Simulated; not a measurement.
Reactions of C2H6ClFO2Zr, SMILES `CC[O][Zr]([OH])([F])[Cl]`.

Program: an electronic-structure code. Geometries: PBE0-D4/def2-TZVP. ΔE: electronic, gas phase. CCSD(T)/CBS adds triple-zeta CCSD(T) − MP2 to the extrapolated MP2 energy (def2 sets, frozen cores). This one scheme is used for every species. def2 core potentials past Kr. For Se, Zr outer-core shells are correlated without core-valence functions, which leaves a few kJ/mol of doubt a bond. Scalar relativity is left out up to krypton. Each species was taken in one conformer, which may not be the lowest.

Problem. Order these by ΔE at CCSD(T)/CBS, lowest first. (An estimate is asked.)
A. `CC[O][Zr]([OH])([F])[Cl]` + `O=C=[N][AlH2]` → `O=C=[N][Zr]([OH])([F])[Cl]` + `CC[O][AlH2]`
B. `CC[O][Zr]([OH])([F])[Cl]` + H₂Se → `[OH][Zr]([F])([Cl])[SeH]` + ethanol
C. `CC[O][Zr]([OH])([F])[Cl]` + `C#C[SiH3]` → `C#[C][Zr]([OH])([F])[Cl]` + `CCO[SiH3]`
D. `CC[O][Zr]([OH])([F])[Cl]` + CH₃OH → `CC[O][Zr]([OH])([Cl])[O]C` + H–F
E. `CC[O][Zr]([OH])([F])[Cl]` + acetylene → `C#[C][Zr]([OH])([F])[Cl]` + ethanol
F. `CC[O][Zr]([OH])([F])[Cl]` + H₂S → `[OH][Zr]([F])([SH])[Cl]` + ethanol
G. `CC[O][Zr]([OH])([F])[Cl]` + `N=C=O` → `O=C=[N][Zr]([OH])([F])[Cl]` + ethanol
H. `CC[O][Zr]([OH])([F])[Cl]` + `C[SeH]` → `[OH][Zr]([F])([Cl])[SeH]` + `CCOC`

Solution. G (+15.1 kJ/mol), A (+25.5 kJ/mol), D (+33.6 kJ/mol), B (+45.2 kJ/mol), F (+54.9 kJ/mol), C (+68.5 kJ/mol), H (+77.5 kJ/mol), E (+120.8 kJ/mol).

Largest T1 diagnostic: 0.018, for `N=C=O`.

Wall-clock times of runs on species here (2 to 17 atoms): PBE0-D4/def2-TZVP relaxation (19 runs), 0.6 s to 2 min each on 2 to 4 threads, plus one NVIDIA H100 GPU for 5 of the runs; PBE0-D4/def2-TZVP vibrational analysis (16 runs), 1.2 s to 5.2 min each on 2 to 4 threads, plus one NVIDIA H100 GPU for 2 of the runs. They ran on AMD EPYC 7R13 or Arm Neoverse V1 (where recorded). Some hosts and some GPUs were shared with other jobs. The program was a development build.
